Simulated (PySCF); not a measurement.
Al(H)2(Me)(OH2) (CH₇AlO), SMILES O.[CH3][AlH2] (of its parts, which are bonded in the computed structure), neutral, multiplicity 1. Atoms are numbered in the order given.

```xyz
10

Al     0.6607     0.0906     0.0000
H      1.4002    -0.3090     1.3684
H      1.4002    -0.3090    -1.3684
C     -0.5428     1.6494     0.0000
H     -1.1941     1.6801     0.8911
H      0.0372     2.5903     0.0000
H     -1.1941     1.6801    -0.8911
O     -0.6029    -1.5277     0.0000
H     -0.4794    -2.0921     0.7788
H     -0.4794    -2.0921    -0.7788
```
Charge 0, spin multiplicity 1.

Geometry: B3LYP-D3(BJ)/def2-SVP.

Calculation: B3LYP/pcSseg-1 (PySCF).

GIAO shieldings, no solvent; atoms alike by connectivity are averaged. δ = σ(ref) − σ: ¹H against TMS (σ = 31.68 ppm); ¹³C against TMS (σ = 181.3 ppm); ¹⁷O against H2O (σ = 333.8 ppm), references at their B3LYP-D3(BJ)/def2-TZVP geometries, non-relativistic.

| nucleus | atoms | count | δ (ppm) |
|---|---|---|---|
| ¹H | H2, H3 | 2 | 4.57 |
| ¹H | H9, H10 | 2 | 3.14 |
| ¹H | H5, H6, H7 | 3 | -0.17 |
| ¹³C | C4 | 1 | -7.9 |
| ¹⁷O | O8 | 1 | 28.5 |
